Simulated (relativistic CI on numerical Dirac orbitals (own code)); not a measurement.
Line list: Forbidden lines, Ds33+

Computed by Dirac-Coulomb-Breit CI, orbitals from a KLI potential per configuration, a model potential for QED, unscaled Slater integrals (own radial code, finite nucleus).

Configurations in the expansion (outside the closed core [Kr] 4d10 4f14): 5s2 5p6 5d9, 5s2 5p6 5d8 5f, 5s2 5p5 5d10, 5s2 5p6 5d8 6s, 5s2 5p6 5d8 5g, 5s2 5p5 5d9 5f, 5s 5p6 5d10, 5s2 5p6 5d7 5f 6s, 5s2 5p6 5d8 6p, 5s2 5p5 5d9 5g, 5s 5p6 5d9 5f, 5s2 5p6 5d7 6s 6p, 5s2 5p6 5d8 6d, 5s2 5p5 5d9 6s, 5s2 5p6 5d7 6s2, 5s2 5p6 5d6 5f 6s2, 5s2 5p6 5d6 5g 6s2, 5s2 5p5 5d7 5f 6s2. Double excitations out of closed p, d and f shells are left out; levels of such configurations are missing from the list, as are those of other unlisted configurations, and high levels can miss mixing partners.

| λ vac (Å) | Lower | Upper | Type | A (s⁻¹) | log gf |
| --- | --- | --- | --- | --- | --- |
| 53.474 | 5s2 5p6 5d9 2D_5/2 [1] | 5s2 5p6 5d8 5f 4F°_9/2 [46] | M2 | 2.27e+04 | -7.01 |
| 53.746 | 5s2 5p6 5d9 2D_5/2 [1] | 5s2 5p6 5d8 6s 2D_3/2 [45] | E2 | 7.60e+07 | -3.88 |
| 54.014 | 5s2 5p6 5d9 2D_5/2 [1] | 5s2 5p6 5d8 6s 2D_5/2 [42] | E2 | 2.96e+07 | -4.11 |
| 54.259 | 5s2 5p6 5d9 2D_5/2 [1] | 5s2 5p6 5d8 6s 2F_7/2 [39] | E2 | 9.24e+07 | -3.49 |
| 54.814 | 5s2 5p6 5d9 2D_5/2 [1] | 5s2 5p6 5d8 6s 4F_9/2 [36] | E2 | 6.63e+06 | -4.52 |
| 54.838 | 5s2 5p6 5d9 2D_5/2 [1] | 5s2 5p6 5d8 5f 4H°_9/2 [35] | M2 | 8.53e+03 | -7.41 |
| 61.798 | 5s2 5p6 5d9 2D_5/2 [1] | 5s2 5p6 5d8 5f 2G°_9/2 [17] | M2 | 9.94e+04 | -6.24 |
| 63.893 | 5s2 5p6 5d9 2D_5/2 [1] | 5s2 5p6 5d8 5f 4G°_9/2 [7] | M2 | 4.17e+03 | -7.59 |
| 331.81 | 5s2 5p6 5d8 5f 4F°_7/2 [5] | 5s2 5p6 5d8 5f 2G°_9/2 [40] | M1 | 2.18e+04 | -5.44 |
| 356.39 | 5s2 5p6 5d8 5f 4G°_9/2 [7] | 5s2 5p6 5d8 5f 2G°_9/2 [40] | M1 | 7.05e+04 | -4.87 |
| 358.16 | 5s2 5p6 5d8 5f 4F°_7/2 [5] | 5s2 5p6 5d8 5f 4H°_9/2 [35] | M1 | 2.68e+04 | -5.29 |
| 361.95 | 5s2 5p6 5d8 5f 2I°_13/2 [6] | 5s2 5p6 5d8 5f 2K°_13/2 [38] | M1 | 9.22e+04 | -4.60 |
| 368.33 | 5s2 5p6 5d8 5f 4H°_11/2 [10] | 5s2 5p6 5d8 5f 2G°_9/2 [40] | M1 | 1.25e+04 | -5.60 |
| 370.45 | 5s2 5p6 5d8 5f 4I°_15/2 [15] | 5s2 5p6 5d8 5f 4I°_13/2 [48] | M1 | 3.38e+05 | -4.01 |
| 371.95 | 5s2 5p6 5d9 2D_5/2 [1] | 5s2 5p6 5d9 2D_3/2 [2] | M1 | 3.11e+05 | -4.59 |
| 385.30 | 5s2 5p6 5d8 5f 2I°_13/2 [6] | 5s2 5p6 5d8 5f 4I°_11/2 [33] | M1 | 3.41e+05 | -4.04 |
| 386.85 | 5s2 5p6 5d8 5f 2G°_7/2 [11] | 5s2 5p6 5d8 5f 2G°_9/2 [40] | M1 | 1.20e+04 | -5.57 |
| 386.98 | 5s2 5p6 5d8 5f 4G°_9/2 [7] | 5s2 5p6 5d8 5f 4H°_9/2 [35] | M1 | 4.21e+04 | -5.02 |
| 390.63 | 5s2 5p6 5d8 5f 4H°_13/2 [18] | 5s2 5p6 5d8 5f 4I°_13/2 [48] | M1 | 4.72e+04 | -4.82 |
| 396.97 | 5s2 5p6 5d8 5f 2G°_9/2 [17] | 5s2 5p6 5d8 5f 4F°_9/2 [46] | M1 | 8.83e+04 | -4.68 |
| 401.09 | 5s2 5p6 5d8 5f 4H°_11/2 [10] | 5s2 5p6 5d8 5f 4H°_9/2 [35] | M1 | 2.78e+05 | -4.17 |
| 406.59 | 5s2 5p6 5d8 5f 4H°_11/2 [10] | 5s2 5p6 5d8 5f 4I°_11/2 [33] | M1 | 1.44e+04 | -5.37 |
| 412.30 | 5s2 5p6 5d8 5f 2H°_9/2 [13] | 5s2 5p6 5d8 5f 2G°_9/2 [40] | M1 | 8.82e+04 | -4.65 |
| 419.60 | 5s2 5p6 5d8 5f 2H°_11/2 [20] | 5s2 5p6 5d8 5f 4I°_13/2 [48] | M1 | 2.78e+04 | -4.99 |
| 423.15 | 5s2 5p6 5d8 5f 2G°_7/2 [11] | 5s2 5p6 5d8 5f 4H°_9/2 [35] | M1 | 1.01e+04 | -5.57 |
| 432.92 | 5s2 5p6 5d8 5f 2F°_7/2 [19] | 5s2 5p6 5d8 5f 4F°_9/2 [46] | M1 | 2.30e+04 | -5.19 |
| 439.61 | 5s2 5p6 5d8 5f 2H°_11/2 [20] | 5s2 5p6 5d8 5f 4F°_9/2 [46] | M1 | 5.42e+04 | -4.80 |
| 453.80 | 5s2 5p6 5d8 5f 2H°_9/2 [13] | 5s2 5p6 5d8 5f 4H°_9/2 [35] | M1 | 1.92e+04 | -5.23 |
| 460.84 | 5s2 5p6 5d8 5f 2H°_9/2 [13] | 5s2 5p6 5d8 5f 4I°_11/2 [33] | M1 | 1.65e+04 | -5.20 |
| 663.17 | 5s2 5p6 5d8 5f 4G°_7/2 [27] | 5s2 5p6 5d8 5f 4F°_9/2 [46] | M1 | 5.44e+04 | -4.45 |

Terms are leading LS components. Brackets give the number of a level in order of energy, since labels repeat. The list gives strong lines, with weight on those to low levels, among the lowest 200 of 3147 levels, so that lines to higher ones, which can be the strongest, are missing. Levels whose partners in the same complex of configurations lie outside the list can be far off, and so can their lines. Rates are taken at the computed energies, electric ones in the length gauge.

At this charge energies of transitions that change n are usually good to better than 1 %, and those within a shell (Δn = 0) to a few per cent.

Task: From the table, what is the radiative lifetime of 5s2 5p6 5d8 5f 4H°_9/2?

Result: The listed rates from this level add up to about 3.84e+05 s⁻¹, 99 % of its decay; with all channels τ = 2.59e-06 s.

LS names give the leading component of a level, which can be under half, so a name can repeat, a term be missing and a line seem to break the LS rules.

Run time: the calculation behind this took 4.6 s of wall time on one thread of Arm Neoverse N1. The host was shared with other jobs.
